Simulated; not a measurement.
The numbers below are computed, except where a source is named.
Correlation energies from several functionals, in hartree. Species: Ga2+ [Ar] 3d10 4s1; Re [Xe] 4f14 5d5 6s2. Level of theory: non-relativistic Kohn-Sham, exchange-only B88, spin-polarised, spherical densities, point nucleus (a radial shooting solver on a logarithmic mesh with Libxc functionals). Every spin shell is full or empty, so the densities are truly spherical. Functionals are evaluated on that one density, not self-consistently.

functional     Ga2+       Re
PW92        -2.6610  -7.6632
VWN5        -2.6739  -7.6955
PZ          -2.6562  -7.6630
Chachiyo    -2.6213  -7.5729
PBEsol      -1.6048  -5.0164
PW91        -1.5243  -4.8025
OP (B88)    -1.3719  -3.8954
r2SCAN      -1.4205  -4.5520
B95         -1.6871  -5.5377
Tao-Mo      -1.3380  -4.3660

Run times: of two timed runs behind this, the shorter needed 0.17 s of wall time and the longer 0.28 s, on one thread (processor not recorded).
